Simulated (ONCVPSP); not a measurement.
## At, ONCV: configuration errors across variants

```
Element                 : astatine (At)
Generator               : ONCVPSP 4.0.1
Type                    : optimised norm-conserving Vanderbilt (ONCV)
Functional              : BLYP
Relativity              : fully relativistic
Frozen core             : [Kr] 4d10 4f14
Valence charge          : 25
Reference configuration : 5s2 5p6 5d10 6s2 6p4.5 (charge +0.5)
Partial waves           : 5s+6s: rc 1.30 bohr, ncon 3, nbas 7, qcut 9.6 1/bohr, 2 projectors; 5p+6p: rc 1.25 bohr, ncon 4, nbas 7, qcut 11.9 1/bohr, 2 projectors; 5d: rc 1.20 bohr, ncon 5, nbas 8, qcut 8.3 1/bohr, 2 projectors, debl 0.7 Ha
Local potential         : polynomial inside 1.00 bohr (lpopt 3, dvloc0 1 Ha)
Core correction         : none
```

Open shells are filled in proportion to 2j + 1.

In the d channel the program set the typed energies aside and used -1.539, 0.250 Ha (j = l + 1/2; the other j can differ).

All-electron excitation energies from the reference (eV): (1) 5s2 5p6 5d10 6s2 6p5 -4.297; (2) 5s2 5p6 5d10 6s2 6p4 6.252; (3) 5s2 5p6 5d10 6s2 6p3 25.058; (4) 5s2 5p6 5d9 6s2 6p5 41.572.

2 further variants failed, have other tests or too few solved ones, and are left out.

Errors AE − PS in meV (a dash: test not solved or not reliable):

```tsv
change	(1)	(2)	(3)	(4)	bound ghosts	GHOST(+) flags above zero
base	-0.4	+0.5	+1.6	+4.9	none	none
s: qcut 7.2; p: qcut 8.9; d: qcut 6.2	-0.4	+0.5	+1.6	+6.2	none	s
s: qcut 8.1; p: qcut 10.1; d: qcut 7	-0.4	+0.5	+1.6	+5.6	none	s
s: qcut 9.1; p: qcut 11.3; d: qcut 7.9	-0.4	+0.5	+1.6	+5.1	none	s
s: qcut 10; p: qcut 12.4; d: qcut 8.7	-0.4	+0.5	+1.6	+4.8	none	s
s: qcut 11.1; p: qcut 13.8; d: qcut 9.6	-0.4	+0.5	+1.7	+4.4	none	s
s: qcut 12; p: qcut 14.9; d: qcut 10.4	-0.4	+0.5	+1.7	+4.6	none	s
```

Q: Give the same row for: s: qcut 6.2; p: qcut 7.7; d: qcut 5.4.

A: -0.4, +0.5, +1.6, +6.9; bound ghosts: none; GHOST(+) flags above zero: none.

Timing: 8 timed runs behind this took 4.9 to 5 s of wall time each (median 5 s), on one thread (processor not recorded).
